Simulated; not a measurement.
Computed order of ionisation of astatine. At each step one electron was removed from each of the four highest sub-shells of the ion before, moves of one valence electron (up to charge 6) and the configuration listed by NIST were tried, and the lowest configuration was kept. Level of theory: scalar-relativistic Kohn-Sham, LDA (Slater exchange, Perdew-Wang correlation), spin-polarised, spherical densities, finite nucleus; Fermi nuclear charge, rms radius of each element as measured or else 0.836 A^(1/3) + 0.57 fm (a radial shooting solver on a logarithmic mesh with Libxc functionals). Open shells are filled with parallel spins first.

| species | lowest configuration found | NIST configuration | margin to the next tried (eV) | IE (eV) | NIST IE (eV) | kind |
|---|---|---|---|---|---|---|
| At | [Hg] 6p5 | same | 12.916 | 10.260 | 9.318 | exp. |
| At+ | [Hg] 6p4 | same | 13.606 | 18.067 | 17.88 | semi-emp. |
| At2+ | [Hg] 6p3 | same | 14.406 | 28.654 | 26.58 | semi-emp. |
| At3+ | [Hg] 6p2 | same | 13.008 | 38.044 | 39.650 | semi-emp. |
| At4+ | [Hg] 6p1 | same | 14.335 | 47.757 | 50.390 | semi-emp. |
| At5+ | [Hg] | same | 15.891 | 75.389 | 72 | theory |
| At6+ | [Xe] 4f14 5d10 6s1 | same | 17.869 | 88.603 | 85 | theory |
| At7+ | [Xe] 4f14 5d10 | same | 28.905 | 133.01 | 130 | theory |
| At8+ | [Xe] 4f14 5d9 | same | 79.897 | 152.59 | 149 | theory |
| At9+ | [Xe] 4f14 5d8 | same | 81.160 | 172.70 | 169 | theory |
| At10+ | [Xe] 4f14 5d7 | same | 82.448 | 193.28 | 192 | theory |
| At11+ | [Xe] 4f14 5d6 | same | 83.763 | 214.26 | 212 | theory |
| At12+ | [Xe] 4f14 5d5 | same | 85.112 | 241.25 | 236 | theory |
| At13+ | [Xe] 4f14 5d4 | same | 80.831 | 263.70 | 263 | theory |

Reference values: NIST Atomic Spectra Database (exp. = measured, semi-emp. = semi-empirical, theory = theoretical value adopted there). Open shells are spherical and high-spin; term and fine-structure splittings are not resolved. Spin-orbit splitting is averaged out at the scalar-relativistic level.

Beside tabulated values, note that scalar-relativistic runs lack spin-orbit coupling.

Time and hardware: 15 timed runs behind this took 0.19 to 2.8 s of wall time each (median 0.22 s), on one thread (processor not recorded).
